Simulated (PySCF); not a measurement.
C$_{3}$H$_{3}$, charge +1, singlet, at a GFN2-xTB geometry (a state made from the parent by changing its charge); PySCF with B3LYP/def2-SVP.

Here is a job for PySCF.
```python
from pyscf import gto, scf, dft

mol = gto.Mole()
mol.atom = '''
    C     1.25797872    0.12602999    0.41916556
    C     0.09546177    0.00580433    0.03329170
    C    -1.16600528   -0.11676867   -0.38853805
    H     2.26494815    0.24117708    0.74906539
    H    -1.66396864    0.70751037   -0.89936708
    H    -1.72559073   -1.03908139   -0.23321361
'''
mol.basis = 'def2-svp'
mol.charge = 1
mol.verbose = 4
mol.build()

mf = dft.RKS(mol)
mf.xc = 'b3lyp'
mf.diis = False
mf.max_cycle = 100
mf.kernel()
```

What the program printed (banner, timings and long lists left out):

```
PySCF version 2.14.0

[INPUT] verbose = 4
[INPUT] num. atoms = 6
[INPUT] num. electrons = 20
[INPUT] charge = 1
[INPUT] spin (= nelec alpha-beta = 2S) = 0
[INPUT] symmetry False subgroup None
[INPUT] Mole.unit = angstrom
[INPUT] Symbol           X                Y                Z      unit          X                Y                Z       unit  Magmom
[...]
nuclear repulsion = 53.703275389288
number of shells = 27
number of NR pGTOs = 93
number of NR cGTOs = 57
basis = def2-svp
ecp = {}

******** <class 'pyscf.dft.rks.RKS'> ********
method = RKS
initial guess = minao
damping factor = 0
level_shift factor = 0
DIIS disabled
SCF conv_tol = 1e-09
SCF conv_tol_grad = None
SCF max_cycles = 100
direct_scf = True
direct_scf_tol = 1e-13
XC library pyscf.dft.libxc version 7.1.2
    S. Lehtola, C. Steigemann, M. J. T. Oliveira, and M. A. L. Marques,  SoftwareX 7, 1–5 (2018)
XC functionals = b3lyp
    P. J. Stephens, F. J. Devlin, C. F. Chabalowski, and M. J. Frisch,  J. Phys. Chem. 98, 11623 (1994)
radial grids:
    Treutler-Ahlrichs [JCP 102, 346 (1995); DOI:10.1063/1.469408] (M4) radial grids

becke partition: Becke, JCP 88, 2547 (1988); DOI:10.1063/1.454033
pruning grids: <function nwchem_prune>
grids dens level: 3
symmetrized grids: False
atomic radii adjust function: <function treutler_atomic_radii_adjust>
small_rho_cutoff = 0
Set gradient conv threshold to 3.16228e-05
Initial guess from minao.
tot grids = 71784
init E= -116.165912849696
[...]
cycle= 1 E= -115.587026151662  delta_E= 0.579  |g|= 0.218  |ddm|=  2.8
[...]
cycle= 2 E= -115.567697673706  delta_E= 0.0193  |g|= 0.348  |ddm|= 0.618
[...]
cycle= 3 E= -115.495743158968  delta_E= 0.072  |g|= 0.581  |ddm|= 0.749
[...]
cycle= 4 E= -114.953833922103  delta_E= 0.542  |g|= 1.43  |ddm|= 1.55
[...]
cycle= 5 E= -112.389319927662  delta_E= 2.56  |g|= 2.96  |ddm|= 3.73
[...]
cycle= 6 E= -97.6772437317065  delta_E= 14.7  |g|= 5.92  |ddm|= 39.4
[...]
cycle= 7 E= -93.7069419814032  delta_E= 3.97  |g|= 6.22  |ddm|= 39.2
[...]
cycle= 8 E= -88.6156182301225  delta_E= 5.09  |g|= 6.21  |ddm|=   27
[...]
cycle= 9 E= -92.9446824335232  delta_E= -4.33  |g|= 6.19  |ddm|= 27.2
[...]
cycle= 10 E= -88.3692744171709  delta_E= 4.58  |g|= 6.09  |ddm|= 28.3
[...]
cycle= 11 E= -93.0343493489256  delta_E= -4.67  |g|= 6.15  |ddm|= 28.3
[...]
cycle= 12 E= -88.3373748534172  delta_E=  4.7  |g|= 6.08  |ddm|= 28.5
[...]
cycle= 13 E= -93.0470760255161  delta_E= -4.71  |g|= 6.15  |ddm|= 28.5
[...]
cycle= 14 E= -88.3333708164132  delta_E= 4.71  |g|= 6.08  |ddm|= 28.5
[...]
cycle= 15 E= -93.0486845503201  delta_E= -4.72  |g|= 6.15  |ddm|= 28.5
[...]
cycle= 16 E= -88.3328755127628  delta_E= 4.72  |g|= 6.08  |ddm|= 28.5
[...]
cycle= 17 E= -93.0488838630184  delta_E= -4.72  |g|= 6.15  |ddm|= 28.5
[...]
cycle= 18 E= -88.3328142169462  delta_E= 4.72  |g|= 6.08  |ddm|= 28.5
[...]
cycle= 19 E= -93.048908495453  delta_E= -4.72  |g|= 6.15  |ddm|= 28.5
[...]
cycle= 20 E= -88.3328066418582  delta_E= 4.72  |g|= 6.08  |ddm|= 28.5
[...]
cycle= 21 E= -93.0489115387617  delta_E= -4.72  |g|= 6.15  |ddm|= 28.5
[...]
cycle= 22 E= -88.3328057059592  delta_E= 4.72  |g|= 6.08  |ddm|= 28.5
[...]
cycle= 23 E= -93.0489119147459  delta_E= -4.72  |g|= 6.15  |ddm|= 28.5
[...]
cycle= 24 E= -88.3328055903343  delta_E= 4.72  |g|= 6.08  |ddm|= 28.5
[...]
cycle= 25 E= -93.048911961197  delta_E= -4.72  |g|= 6.15  |ddm|= 28.5
[...]
cycle= 26 E= -88.3328055760481  delta_E= 4.72  |g|= 6.08  |ddm|= 28.5
[...]
cycle= 27 E= -93.0489119669354  delta_E= -4.72  |g|= 6.15  |ddm|= 28.5
[...]
cycle= 28 E= -88.3328055742859  delta_E= 4.72  |g|= 6.08  |ddm|= 28.5
[...]
cycle= 29 E= -93.0489119676446  delta_E= -4.72  |g|= 6.15  |ddm|= 28.5
[...]
cycle= 30 E= -88.3328055740665  delta_E= 4.72  |g|= 6.08  |ddm|= 28.5
[...]
cycle= 31 E= -93.0489119677327  delta_E= -4.72  |g|= 6.15  |ddm|= 28.5
[...]
cycle= 32 E= -88.3328055740378  delta_E= 4.72  |g|= 6.08  |ddm|= 28.5
[...]
cycle= 33 E= -93.0489119677411  delta_E= -4.72  |g|= 6.15  |ddm|= 28.5
[...]
cycle= 34 E= -88.3328055740354  delta_E= 4.72  |g|= 6.08  |ddm|= 28.5
[...]
cycle= 35 E= -93.048911967743  delta_E= -4.72  |g|= 6.15  |ddm|= 28.5
[...]
cycle= 36 E= -88.3328055740349  delta_E= 4.72  |g|= 6.08  |ddm|= 28.5
[...]
cycle= 37 E= -93.0489119677444  delta_E= -4.72  |g|= 6.15  |ddm|= 28.5
[...]
cycle= 38 E= -88.3328055740348  delta_E= 4.72  |g|= 6.08  |ddm|= 28.5
[...]
cycle= 39 E= -93.048911967745  delta_E= -4.72  |g|= 6.15  |ddm|= 28.5
[...]
cycle= 40 E= -88.3328055740354  delta_E= 4.72  |g|= 6.08  |ddm|= 28.5
[...]
cycle= 41 E= -93.0489119677436  delta_E= -4.72  |g|= 6.15  |ddm|= 28.5
[...]
cycle= 42 E= -88.3328055740341  delta_E= 4.72  |g|= 6.08  |ddm|= 28.5
[...]
cycle= 43 E= -93.0489119677433  delta_E= -4.72  |g|= 6.15  |ddm|= 28.5
[...]
cycle= 44 E= -88.332805574035  delta_E= 4.72  |g|= 6.08  |ddm|= 28.5
[...]
cycle= 45 E= -93.0489119677439  delta_E= -4.72  |g|= 6.15  |ddm|= 28.5
[...]
cycle= 46 E= -88.3328055740348  delta_E= 4.72  |g|= 6.08  |ddm|= 28.5
[...]
cycle= 47 E= -93.0489119677443  delta_E= -4.72  |g|= 6.15  |ddm|= 28.5
[...]
cycle= 48 E= -88.3328055740357  delta_E= 4.72  |g|= 6.08  |ddm|= 28.5
[...]
cycle= 49 E= -93.0489119677436  delta_E= -4.72  |g|= 6.15  |ddm|= 28.5
[...]
cycle= 50 E= -88.3328055740335  delta_E= 4.72  |g|= 6.08  |ddm|= 28.5
[...]
cycle= 51 E= -93.0489119677437  delta_E= -4.72  |g|= 6.15  |ddm|= 28.5
[...]
cycle= 52 E= -88.3328055740346  delta_E= 4.72  |g|= 6.08  |ddm|= 28.5
[...]
cycle= 53 E= -93.0489119677434  delta_E= -4.72  |g|= 6.15  |ddm|= 28.5
[...]
cycle= 54 E= -88.3328055740348  delta_E= 4.72  |g|= 6.08  |ddm|= 28.5
[...]
cycle= 55 E= -93.0489119677442  delta_E= -4.72  |g|= 6.15  |ddm|= 28.5
[...]
cycle= 56 E= -88.3328055740349  delta_E= 4.72  |g|= 6.08  |ddm|= 28.5
[...]
cycle= 57 E= -93.0489119677438  delta_E= -4.72  |g|= 6.15  |ddm|= 28.5
[...]
cycle= 58 E= -88.3328055740359  delta_E= 4.72  |g|= 6.08  |ddm|= 28.5
[...]
cycle= 59 E= -93.0489119677439  delta_E= -4.72  |g|= 6.15  |ddm|= 28.5
[...]
cycle= 60 E= -88.3328055740339  delta_E= 4.72  |g|= 6.08  |ddm|= 28.5
[...]
cycle= 61 E= -93.0489119677433  delta_E= -4.72  |g|= 6.15  |ddm|= 28.5
[...]
cycle= 62 E= -88.3328055740348  delta_E= 4.72  |g|= 6.08  |ddm|= 28.5
[...]
cycle= 63 E= -93.0489119677447  delta_E= -4.72  |g|= 6.15  |ddm|= 28.5
[...]
cycle= 64 E= -88.3328055740352  delta_E= 4.72  |g|= 6.08  |ddm|= 28.5
[...]
cycle= 65 E= -93.0489119677434  delta_E= -4.72  |g|= 6.15  |ddm|= 28.5
[...]
cycle= 66 E= -88.3328055740349  delta_E= 4.72  |g|= 6.08  |ddm|= 28.5
[...]
cycle= 67 E= -93.0489119677445  delta_E= -4.72  |g|= 6.15  |ddm|= 28.5
[...]
cycle= 68 E= -88.332805574035  delta_E= 4.72  |g|= 6.08  |ddm|= 28.5
[...]
cycle= 69 E= -93.0489119677435  delta_E= -4.72  |g|= 6.15  |ddm|= 28.5
[...]
cycle= 70 E= -88.3328055740353  delta_E= 4.72  |g|= 6.08  |ddm|= 28.5
[...]
cycle= 71 E= -93.0489119677436  delta_E= -4.72  |g|= 6.15  |ddm|= 28.5
[...]
cycle= 72 E= -88.3328055740346  delta_E= 4.72  |g|= 6.08  |ddm|= 28.5
[...]
cycle= 73 E= -93.0489119677425  delta_E= -4.72  |g|= 6.15  |ddm|= 28.5
[...]
cycle= 74 E= -88.3328055740345  delta_E= 4.72  |g|= 6.08  |ddm|= 28.5
[...]
cycle= 75 E= -93.0489119677438  delta_E= -4.72  |g|= 6.15  |ddm|= 28.5
[...]
cycle= 76 E= -88.3328055740345  delta_E= 4.72  |g|= 6.08  |ddm|= 28.5
[...]
cycle= 77 E= -93.0489119677437  delta_E= -4.72  |g|= 6.15  |ddm|= 28.5
[...]
cycle= 78 E= -88.3328055740345  delta_E= 4.72  |g|= 6.08  |ddm|= 28.5
[...]
cycle= 79 E= -93.0489119677441  delta_E= -4.72  |g|= 6.15  |ddm|= 28.5
[...]
cycle= 80 E= -88.3328055740342  delta_E= 4.72  |g|= 6.08  |ddm|= 28.5
[...]
cycle= 81 E= -93.0489119677433  delta_E= -4.72  |g|= 6.15  |ddm|= 28.5
[...]
cycle= 82 E= -88.3328055740353  delta_E= 4.72  |g|= 6.08  |ddm|= 28.5
[...]
cycle= 83 E= -93.0489119677435  delta_E= -4.72  |g|= 6.15  |ddm|= 28.5
[...]
cycle= 84 E= -88.3328055740345  delta_E= 4.72  |g|= 6.08  |ddm|= 28.5
[...]
cycle= 85 E= -93.0489119677435  delta_E= -4.72  |g|= 6.15  |ddm|= 28.5
[...]
cycle= 86 E= -88.3328055740348  delta_E= 4.72  |g|= 6.08  |ddm|= 28.5
[...]
cycle= 87 E= -93.0489119677435  delta_E= -4.72  |g|= 6.15  |ddm|= 28.5
[...]
cycle= 88 E= -88.3328055740355  delta_E= 4.72  |g|= 6.08  |ddm|= 28.5
[...]
cycle= 89 E= -93.048911967744  delta_E= -4.72  |g|= 6.15  |ddm|= 28.5
[...]
cycle= 90 E= -88.3328055740349  delta_E= 4.72  |g|= 6.08  |ddm|= 28.5
[...]
cycle= 91 E= -93.0489119677436  delta_E= -4.72  |g|= 6.15  |ddm|= 28.5
[...]
cycle= 92 E= -88.3328055740356  delta_E= 4.72  |g|= 6.08  |ddm|= 28.5
[...]
cycle= 93 E= -93.0489119677435  delta_E= -4.72  |g|= 6.15  |ddm|= 28.5
[...]
cycle= 94 E= -88.3328055740348  delta_E= 4.72  |g|= 6.08  |ddm|= 28.5
[...]
cycle= 95 E= -93.0489119677449  delta_E= -4.72  |g|= 6.15  |ddm|= 28.5
[...]
cycle= 96 E= -88.3328055740336  delta_E= 4.72  |g|= 6.08  |ddm|= 28.5
[...]
cycle= 97 E= -93.0489119677443  delta_E= -4.72  |g|= 6.15  |ddm|= 28.5
[...]
cycle= 98 E= -88.3328055740355  delta_E= 4.72  |g|= 6.08  |ddm|= 28.5
[...]
cycle= 99 E= -93.0489119677441  delta_E= -4.72  |g|= 6.15  |ddm|= 28.5
[...]
cycle= 100 E= -88.3328055740349  delta_E= 4.72  |g|= 6.08  |ddm|= 28.5
SCF not converged.
SCF energy = -88.3328055740349
```

The run did not converge; its last values are not results.
